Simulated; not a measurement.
Reaction (redistribution): `C[O][Ge][OH]` + `CO[SiH](Cl)C#N` → `[OH][Ge][Cl]` + `CO[SiH](C#N)OC`

Gas-phase electronic energies from the program, PBE0-D4/def2-TZVP geometries. CBS: MP2 limit from def2 TZ/QZ plus the TZ coupled-cluster correction, frozen cores. Functionals use def2-TZVPP. B3LYP here is the variant with VWN-RPA as its local correlation; programs differ in this. For Ge outer-core shells are correlated without core-valence functions, which leaves a few kJ/mol of doubt a bond. Scalar relativity is left out up to krypton. One conformer a species, not always the lowest.

CCSD(T)/CBS gives -9.6 kcal/mol.

Another level gave -10.5 kcal/mol. Which?
A. B3LYP/def2-TZVPP
B. SCS-MP2/def2-TZVPP
C. HF/def2-TZVPP
D. ωB97M-V/def2-TZVPP

D. ωB97M-V -10.5, HF/def2-TZVPP -14.8, SCS-MP2/def2-TZVPP -9.2, B3LYP -11.5 kcal/mol.

Largest T1 diagnostic among the species: 0.015.

In def2-TZVPP, CCSD(T) changes the Hartree–Fock value by +5.3 kcal/mol (the triples alone add +0.9 kcal/mol) and MP2 changes it by +6.3 kcal/mol. From PBE to PBE0 (25 % exact exchange), in def2-TZVPP and without D4, ΔE moves by −1.3 kcal/mol.

CCSD(T)/CBS has its own doubt, a few kJ/mol and more with outer-core shells, so smaller differences from it don't rank the levels.

Wall times of runs on species here (4 to 14 atoms): PBE0-D4/def2-TZVPP single point (4 runs), 2.8 to 3.9 s each on 2 to 4 threads, plus one NVIDIA H100 GPU for one of the runs; PBE0-D4/def2-TZVP vibrational analysis (2 runs), 82 s to 3 min each on 2 to 4 threads. They ran on AMD EPYC 7R13 or Arm Neoverse V1 (where recorded). Some hosts and some GPUs were shared with other jobs. The program was a development build.
